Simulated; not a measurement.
Program: an electronic-structure code. Geometries: PBE0-D4/def2-TZVP. ΔE: electronic, gas phase. CBS: MP2 limit from def2 TZ/QZ plus the TZ coupled-cluster correction, frozen cores. This one scheme is used for every species. For Ga outer-core shells are correlated without core-valence functions, which leaves a few kJ/mol of doubt a bond. Scalar relativity is left out up to krypton. One conformer a species, not always the lowest.

`[NH2][GaH][CH2]F` + NH₃ → `[NH2][GaH][NH2]` + fluoromethane  (ligand exchange at a Ga–C bond)

```
           species  HF/CBS(def2) energy (Eh)
`[NH2][GaH][CH2]F`               -2118.05413
               NH₃                 -56.22485
 `[NH2][GaH][NH2]`               -2035.20022
              `CF`                -139.10980
```

(1) Work out ΔE.

Largest T1 diagnostic among the species: 0.013.

Answers

(1) ΔE = (-2035.20022) + (-139.10980) − (-2118.05413) − (-56.22485) = -0.03104 Eh = -0.84 eV. CCSD(T)/CBS gives -0.70 eV.

In def2-TZVPP, CCSD(T) changes the Hartree–Fock value by +0.14 eV (the triples alone add +0.02 eV) and MP2 changes it by +0.09 eV. From PBE to PBE0 (25 % exact exchange), in def2-TZVPP and without D4, ΔE moves by −0.06 eV.

Wall-clock times of runs on species here (4 to 9 atoms): PBE0-D4/def2-TZVPP single point (4 runs), 0.46 to 2.9 s each; PBE0-D4/def2-TZVP relaxation (4 runs), 2.4 to 25 s each. They ran on 2 to 4 threads of AMD EPYC 7R13 or Arm Neoverse V2 (where recorded). Some hosts were shared, and the program was a development build.
